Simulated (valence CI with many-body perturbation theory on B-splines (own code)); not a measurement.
## Ra¹⁵⁺: magnetic and hyperfine properties of the levels

Calculated by relativistic CI+MBPT: five valence electrons over a frozen Dirac-Fock core [Xe] 4f14, radial functions for each j: 7 s, 7 p, 8 d, 6 f, 4 g, 1 h, with the one-electron correlation potential Σ1 (screened to all orders), the two-electron term Σ2, the three-electron term Σ3, Breit, model QED; selected single and double excitations, second order for the rest, scaled by the run's own slope (own B-spline code, finite nucleus).

No measured levels were compared; by estimate terms of the open shell hold to 2 to 4 % of their energy, and close levels can change places. Among the levels kept, up to 830 cm⁻¹ of a level comes from second order outside the variational space, and about a tenth of that is noise between levels of different J, which matters for small intervals. Excitations out of the core, of the other parity, are not computed and may begin above about 64.8 eV (a cautious bound); beyond it only levels of the ground parity were kept, without lifetimes.

A/g_I is the dipole constant over the nuclear g factor μ/I (μ in nuclear magnetons, uniformly magnetised nucleus), B/Q the quadrupole constant per barn. Both hold the static response of the core; the bare values leave it out. Large factors of s and p1/2 electrons are usually good to 5 to 10 %; those of open d and f shells near neutrality can be off by tens of per cent, and small factors of p3/2, d and f electrons come from cancelling terms and can be off by a factor of two or in sign, in half-filled shells by more. B is blank for J = 1/2, where it vanishes, and for nearly pure S terms. Energies count from the lowest level.

Levels are named by their leading jj configuration (3d3/2^4 stands for four electrons in 3d with j = 3/2), which in mixed levels can hold well under half, so a name can repeat and another be missing. Letters in brackets count levels of one name in rising energy.

```csv
Level,E (eV),g,A/g_I (MHz),A/g_I bare,B/Q (MHz/b),B/Q bare
(5d3/2^4 5d5/2) J=5/2,0.000,1.472,-5.00,2180,4390,3760
(5d3/2^3 5d5/2^2) J=5/2 [a],4.538,1.298,599,1740,2960,2580
(5d3/2^3 5d5/2^2) J=7/2 [a],6.849,1.159,2640,3320,7030,6300
(5d3/2^3 5d5/2^2) J=3/2 [a],7.075,1.222,2930,4110,5480,4900
(5d3/2^3 5d5/2^2) J=11/2,7.364,1.133,3560,4280,-653,-767
(5d3/2^3 5d5/2^2) J=9/2,7.989,1.151,3070,3810,6430,5720
(5d3/2^3 5d5/2^2) J=5/2 [b],8.338,1.140,3210,3910,573,581
(5d3/2^3 5d5/2^2) J=1/2,8.723,1.798,-5020,-1870,,
(5d3/2^3 5d5/2^2) J=7/2 [b],9.458,1.098,4050,4650,-6860,-6130
(5d3/2^2 5d5/2^3) J=5/2 [a],11.445,1.247,881,1750,289,232
(5d3/2^3 5d5/2^2) J=3/2 [b],11.743,0.783,8090,7520,-6130,-5500
(5d3/2^2 5d5/2^3) J=7/2 [a],12.646,1.220,1960,2900,-898,-811
(5d3/2^2 5d5/2^3) J=11/2,13.017,1.079,3850,4270,190,172
(5d3/2^2 5d5/2^3) J=9/2 [a],13.335,1.149,2970,3660,-1130,-1020
(5d3/2^2 5d5/2^3) J=1/2 [a],13.642,0.605,11800,10800,,
(5d3/2^2 5d5/2^3) J=13/2,14.144,1.076,4100,4560,-10.3,-3.19
(5d3/2^2 5d5/2^3) J=3/2 [a],14.144,1.198,2650,3590,205,152
(5d3/2^2 5d5/2^3) J=5/2 [b],14.401,1.014,4790,5000,-1310,-1120
(5d3/2^2 5d5/2^3) J=9/2 [b],15.612,1.111,3540,4110,444,410
(5d3/2^2 5d5/2^3) J=7/2 [b],15.887,0.992,5370,5570,-307,-239
(5d3/2^2 5d5/2^3) J=5/2 [c],16.096,1.044,4430,4740,1210,1040
(5d3/2^2 5d5/2^3) J=3/2 [b],16.569,0.836,7340,6950,644,612
(5d3/2^2 5d5/2^3) J=1/2 [b],17.283,1.828,-5510,-2250,,
(5d3/2^2 5d5/2^3) J=7/2 [c],17.398,1.053,4600,5030,573,496
(5d3/2^2 5d5/2^3) J=9/2 [c],18.823,1.106,3620,4170,3680,3400
(5d3/2 5d5/2^4) J=5/2 [a],19.386,1.252,1100,2060,-3130,-2770
(5d3/2 5d5/2^4) J=7/2 [a],20.990,1.194,2310,3160,-8560,-7690
(5d3/2^2 5d5/2^3) J=3/2 [c],21.380,1.056,3610,3800,-3920,-3530
(5d3/2 5d5/2^4) J=11/2,21.575,1.072,4030,4440,469,616
(5d3/2^2 5d5/2^3) J=5/2 [d],21.758,1.138,2750,3330,3190,2960
(5d3/2 5d5/2^4) J=3/2 [a],21.775,1.084,3910,4390,-4850,-4340
(5d3/2 5d5/2^4) J=9/2,22.835,1.114,3390,3930,-9410,-8450
(5d3/2 5d5/2^4) J=5/2 [b],23.613,1.114,3370,3910,498,450
(5d3/2 5d5/2^4) J=7/2 [b],24.073,0.991,5010,5100,9020,8100
(5d3/2 5d5/2^4) J=1/2,25.707,1.100,-386,-835,,
(5d3/2 5d5/2^4) J=3/2 [b],28.468,0.878,7510,7410,8590,7750
(5d5/2^5) J=5/2,29.684,1.156,2490,3120,-8720,-7780
(5d3/2^4 6s) J=1/2,71.668,2.414,223000,210000,,
(5d3/2^3 5d5/2 6s) J=3/2 [a],76.357,1.768,67700,64500,2420,2120
(5d3/2^3 5d5/2 6s) J=1/2,77.765,1.131,-64300,-59200,,
```

The run behind this took 26 min of wall time on one thread of Intel Xeon at 2.3 GHz. The host was shared with other jobs, which can slow a run.
